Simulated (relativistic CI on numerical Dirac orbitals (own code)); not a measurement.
**Cn LXXV: computed level list**

Computed by Dirac-Coulomb-Breit CI, orbitals from a KLI potential per configuration, QED by a radiative potential, unscaled Slater integrals (own radial code, finite nucleus).

CI space (outside the closed core [Ar] 3d10): 4s²4p⁶4d², 4s²4p⁶4d4f, 4s²4p⁵4d³, 4s²4p⁵4d²4f, 4s4p⁶4d³, 4s4p⁶4d²4f, 4s²4p⁶4f5s, 4s²4p⁶4d5s, 4s²4p⁶4d5p, 4s²4p⁶4f², 4s²4p⁵4f³, 4s4p⁶4f³, 4s²4p⁶4f5p, 4s²4p⁵4f²5p, 4s4p⁶4f²5p. Double excitations out of closed p, d and f shells are left out; levels of such configurations are missing from the list, as are those of other unlisted configurations, and high levels can miss mixing partners.

The lowest level is 4s²4p⁶4d² ³F2, with 69 % of that term; Hund's rules for 4s²4p⁶4d² give ³F with J = 2, in agreement.

```csv
No.,Configuration,Term,J,E (eV),%,Next component (%),jj configuration (%)
1,4s²4p⁶4d²,³F,2,0.000,69,26 ¹D,4d3/2^2 (100)
2,4s²4p⁶4d²,³P,0,17.096,63,36 ¹S,4d3/2^2 (99)
3,4s²4p⁶4d²,³F,3,159.278,100,,4d3/2 4d5/2 (100)
4,4s²4p⁶4d²,³P,2,166.437,50,26 ¹D,4d3/2 4d5/2 (100)
5,4s²4p⁶4d²,¹G,4,169.490,77,23 ³F,4d3/2 4d5/2 (100)
6,4s²4p⁶4d²,³P,1,169.508,100,,4d3/2 4d5/2 (100)
7,4p⁵4d³(2D),³D°,2,311.521,28,16 ⁵F°,4p3/2^3 4d3/2^3 (99)
8,4p⁵4d³(2D),³P°,1,317.516,24,23 ³D°,4p3/2^3 4d3/2^3 (98)
9,4p⁵4d³(2D),³P°,0,318.006,52,40 ⁵D°,4p3/2^3 4d3/2^3 (100)
10,4p⁵4d³(2D),³F°,3,320.067,26,18 ³G°,4p3/2^3 4d3/2^3 (100)
11,4s²4p⁶4d²,³F,4,324.291,77,23 ¹G,4d5/2^2 (100)
12,4s²4p⁶4d²,¹D,2,330.503,48,45 ³P,4d5/2^2 (100)
13,4s²4p⁶4d²,¹S,0,347.599,63,36 ³P,4d5/2^2 (100)
14,4p⁵4d³(4F),⁵F°,3,462.303,36,23 ³D°,4p3/2^3 4d3/2^2 4d5/2 (99)
15,4p⁵4d³(4P),⁵S°,2,467.211,23,23 ³P°,4p3/2^3 4d3/2^2 4d5/2 (99)
16,4p⁵4d³(4F),⁵G°,4,467.464,30,24 ³F°,4p3/2^3 4d3/2^2 4d5/2 (99)
17,4p⁵4d³(4F),⁵D°,2,472.297,37,29 ³F°,4p3/2^3 4d3/2^2 4d5/2 (98)
18,4p⁵4d³(4F),⁵D°,1,472.339,40,33 ³D°,4p3/2^3 4d3/2^2 4d5/2 (100)
19,4p⁵4d³(2F),³G°,5,474.112,34,33 ³H°,4p3/2^3 4d3/2^2 4d5/2 (99)
20,4p⁵4d³(4F),⁵D°,0,474.452,42,38 ³P°,4p3/2^3 4d3/2^2 4d5/2 (99)
21,4p⁵4d³(2G),³H°,6,474.469,41,27 ³I°,4p3/2^3 4d3/2^2 4d5/2 (100)
22,4p⁵4d³(2G),³F°,4,474.778,27,23 ³H°,4p3/2^3 4d3/2^2 4d5/2 (99)
23,4p⁵4d³(4F),³G°,3,474.969,43,19 ³F°,4p3/2^3 4d3/2^2 4d5/2 (99)
24,4p⁵4d³(4F),³G°,4,480.784,34,25 ³F°,4p3/2^3 4d3/2^2 4d5/2 (100)
25,4p⁵4d³(4P),³D°,2,482.033,33,25 ⁵D°,4p3/2^3 4d3/2^2 4d5/2 (99)
26,4p⁵4d³(2P),³S°,1,482.217,31,26 ³P°,4p3/2^3 4d3/2^2 4d5/2 (99)
27,4p⁵4d³(2G),³G°,3,484.118,28,24 ³F°,4p3/2^3 4d3/2^2 4d5/2 (99)
28,4p⁵4d³(2G),¹H°,5,488.083,33,31 ³G°,4p3/2^3 4d3/2^2 4d5/2 (100)
29,4p⁵4d³(2H),³G°,3,490.826,38,24 4s²4p⁶4d4f ³G°,4p3/2^3 4d3/2^2 4d5/2 (64)
30,4p⁵4d³(2D),³F°,4,495.453,45,18 ³G°,4p3/2^3 4d3/2^2 4d5/2 (99)
31,4p⁵4d³(2G),³F°,2,496.602,28,16 4s²4p⁶4d4f ³F°,4p3/2^3 4d3/2^2 4d5/2 (72)
32,4p⁵4d³(2D),³P°,2,499.721,27,23 ¹D°,4p3/2^3 4d3/2^2 4d5/2 (84)
33,4p⁵4d³(2D),³D°,3,507.243,47,17 ¹F°,4p3/2^3 4d3/2^2 4d5/2 (99)
34,4p⁵4d³(2F),³D°,1,512.395,25,19 ¹P°,4p3/2^3 4d3/2^2 4d5/2 (60)
35,4p⁵4d³(4P),³D°,1,515.840,42,17 ⁵F°,4p3/2^3 4d3/2^2 4d5/2 (98)
36,4s²4p⁶4d4f,³H°,4,516.927,82,15 ¹G°,4d3/2 4f5/2 (99)
37,4s²4p⁶4d4f,³F°,2,544.219,33,23 4s²4p⁵4d³ ³F°,4d3/2 4f5/2 (57)
38,4s²4p⁶4d4f,³G°,3,565.399,48,19 4s²4p⁵4d³ ³G°,4d3/2 4f5/2 (63)
39,4s²4p⁶4d4f,³D°,1,573.140,26,21 ¹P°,4d3/2 4f5/2 (59)
40,4s²4p⁶4d4f,³G°,4,574.314,39,26 ¹G°,4d3/2 4f7/2 (93)
41,4s²4p⁶4d4f,³F°,3,579.438,43,33 ³D°,4d3/2 4f7/2 (91)
42,4s²4p⁶4d4f,³H°,5,582.917,57,26 ¹H°,4d3/2 4f7/2 (92)
43,4s²4p⁶4d4f,³P°,2,585.940,49,30 ³D°,4d3/2 4f7/2 (90)
44,4p⁵4d³(4F),⁵F°,4,622.395,31,26 ⁵D°,4p3/2^3 4d3/2 4d5/2^2 (99)
45,4p⁵4d³(4F),⁵G°,5,627.346,49,20 ⁵F°,4p3/2^3 4d3/2 4d5/2^2 (99)
46,4p⁵4d³(2D),³D°,2,628.030,32,28 ³F°,4p3/2^3 4d3/2 4d5/2^2 (98)
47,4p⁵4d³(4F),⁵G°,6,630.904,47,23 ³I°,4p3/2^3 4d3/2 4d5/2^2 (100)
48,4p⁵4d³(2D),³P°,1,635.863,60,20 ⁵D°,4p3/2^3 4d3/2 4d5/2^2 (99)
49,4p⁵4d³(2H),³I°,7,636.131,100,,4p3/2^3 4d3/2 4d5/2^2 (100)
50,4p⁵4d³(4F),³G°,4,636.227,27,26 ³F°,4p3/2^3 4d3/2 4d5/2^2 (99)
51,4p⁵4d³(2H),³G°,3,636.559,24,24 ¹F°,4p3/2^3 4d3/2 4d5/2^2 (98)
52,4p⁵4d³(4F),³G°,5,637.273,37,31 ³H°,4p3/2^3 4d3/2 4d5/2^2 (99)
53,4p⁵4d³(2P),³D°,2,638.799,31,17 ⁵P°,4p3/2^3 4d3/2 4d5/2^2 (96)
54,4p⁵4d³(2D),³D°,3,641.552,36,28 ⁵D°,4p3/2^3 4d3/2 4d5/2^2 (98)
55,4p⁵4d³(2F),³F°,4,644.369,32,20 ¹G°,4p3/2^3 4d3/2 4d5/2^2 (96)
56,4p⁵4d³(2F),³F°,3,645.542,39,27 ³D°,4p3/2^3 4d3/2 4d5/2^2 (97)
57,4p⁵4d³(2H),³H°,6,646.120,69,24 ¹I°,4p3/2^3 4d3/2 4d5/2^2 (100)
58,4p⁵4d³(2F),³G°,5,646.393,59,19 ¹H°,4p3/2^3 4d3/2 4d5/2^2 (93)
59,4p⁵4d³(2H),³G°,4,646.436,31,22 ¹G°,4p3/2^3 4d3/2 4d5/2^2 (85)
60,4p⁵4d³(4P),³D°,1,646.670,55,16 ¹P°,4p3/2^3 4d3/2 4d5/2^2 (100)
61,4p⁵4d³(2D),³P°,0,648.339,76,20 ⁵D°,4p3/2^3 4d3/2 4d5/2^2 (97)
62,4p⁵4d³(2F),³F°,2,651.723,41,40 ¹D°,4p3/2^3 4d3/2 4d5/2^2 (99)
63,4p⁵4d³(2D),³F°,4,656.768,37,35 ³G°,4p3/2^3 4d3/2 4d5/2^2 (85)
64,4s²4p⁶4d4f,³F°,3,659.187,19,19 4s²4p⁵4d³ ³G°,4p3/2^3 4d3/2 4d5/2^2 (69)
65,4p⁵4d³(2F),³D°,2,660.704,24,19 4s²4p⁶4d4f ³D°,4p3/2^3 4d3/2 4d5/2^2 (61)
66,4p⁵4d³(2H),¹H°,5,662.213,35,34 ³G°,4p3/2^3 4d3/2 4d5/2^2 (82)
67,4p⁵4d³(4F),³F°,3,664.404,37,19 ³G°,4p3/2^3 4d3/2 4d5/2^2 (85)
68,4p⁵4d³(2D),³D°,1,666.322,38,36 ³P°,4p3/2^3 4d3/2 4d5/2^2 (98)
69,4p⁵4d³(2F),³D°,1,667.810,29,24 ³P°,4p3/2^3 4d3/2 4d5/2^2 (61)
70,4p⁵4d³(2D),³P°,0,668.151,54,35 4s²4p⁶4d4f ³P°,4p3/2^3 4d3/2 4d5/2^2 (65)
```

Energies count from the lowest computed level; ° marks odd parity. Percentages are summed over parent terms; the parents shown are those of the largest component, closed shells are left out there. Filled j subshells are mostly left out of the jj labels.

The mean weight of the leading LS term, summed over parents, in these 70 levels is 44 %, and that of the leading jj configuration (from the same eigenvectors) 92 %, so jj coupling describes them better and the LS labels are nominal.

At this charge energies of transitions that change n are usually good to better than 1 %, and those within a shell (Δn = 0) to a few per cent.

LS names give the leading component of a level, which can be under half, so a name can repeat, a term be missing and a line seem to break the LS rules.

The calculation behind this needed 1.5 s of wall time on one thread of Intel Xeon Platinum 8375C (Ice Lake). The host was shared with other jobs, which can slow a run.
